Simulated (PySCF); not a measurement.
Molecule: `[Ge@H]([C]#CC)([CH3])[AsH2]`, C$_{4}$H$_{9}$AsGe.

Atom-mapped SMILES (the numbers label the heavy atoms): `[CH3:1][C:2]#[C:3][Ge@@H:4]([CH3:5])[AsH2:6]` (H(Xn): hydrogen on atom n).

Geometry PBE0-D3(BJ)/def2-SVP throughout; GIAO in PySCF, gas phase, one conformer, non-relativistic; equivalent atoms averaged; functional PBE0.

Question: How do the shifts δ (against TMS, GeMe4, AsH3 at the same level) depend on the basis set? (a selection of nuclei; ppm; last column core-seconds on shared hosts with different chips, so compare them loosely)

Answer: 
| basis set | functions | C2 | C3 | C1 | C5 | Ge4 | As6 | H(Ge4) | H(C1) | H(As6) | core-s |
| --- | --- | --- | --- | --- | --- | --- | --- | --- | --- | --- | --- |
| STO-3G | 65 | 86.4 | 66.3 | 15.2 | -3.9 | -86.8 | -80.6 | 2.22 | 1.30 | 0.55 | 7.7 |
| pcSseg-0 | 104 | 116.5 | 89.3 | 6.9 | -0.1 | -138.0 | -10.1 | 5.18 | 1.93 | 2.40 | 9.7 |
| 6-31G | 108 | 105.5 | 80.0 | 6.9 | 1.7 | -88.3 | 7.9 | 4.81 | 1.92 | 2.27 | 16 |
| 6-31G* | 138 | 101.1 | 76.9 | 6.0 | 2.3 | -83.7 | 18.2 | 4.91 | 1.69 | 2.32 | 21 |
| cc-pVDZ | 155 | 105.7 | 81.3 | 6.2 | 1.3 | -112.2 | 35.5 | 4.69 | 1.78 | 2.10 | 25 |
| def2-SVP | 165 | 104.8 | 81.0 | 4.8 | 0.4 | -139.9 | 29.5 | 4.67 | 1.70 | 2.15 | 23 |
| pcSseg-1 | 195 | 112.7 | 87.0 | 5.9 | 0.2 | -124.0 | 28.8 | 4.66 | 1.93 | 2.10 | 26 |
| aug-cc-pVDZ | 245 | 102.6 | 80.4 | 6.3 | 1.3 | -119.8 | 37.2 | 4.90 | 2.00 | 2.21 | 41 |
| def2-TZVP | 274 | 111.5 | 86.4 | 5.6 | 0.0 | -120.5 | 36.6 | 4.87 | 1.88 | 2.22 | 55 |

Question: Which nucleus among those listed moves most, in ppm?

Answer: As6 (arsenic bonded to Ge, 2 H): from -80.6 ppm with STO-3G to 37.2 ppm with aug-cc-pVDZ. The smallest spread is 0.70 ppm, at H(C1). Proton shifts span only some 12 ppm, so a few tenths of a ppm matter as much there as several ppm in carbon.

Question: Taking the largest basis, def2-TZVP (274 functions), as the yardstick, rank the others by their worst heavy-atom deviation.

Answer: pcSseg-1 7.8 ppm (195 functions), cc-pVDZ 8.3 ppm (155 functions), aug-cc-pVDZ 8.9 ppm (245 functions), def2-SVP 19.4 ppm (165 functions), 6-31G 32.2 ppm (108 functions), 6-31G* 36.8 ppm (138 functions), pcSseg-0 46.6 ppm (104 functions), STO-3G 117.2 ppm (65 functions).

Relativistic effects, spin–orbit coupling among them, are left out; they matter for As, Ge and for the light atoms bonded to it.

A small basis that lands close on one nucleus may do so by chance; judge by the trend and by all nuclei.
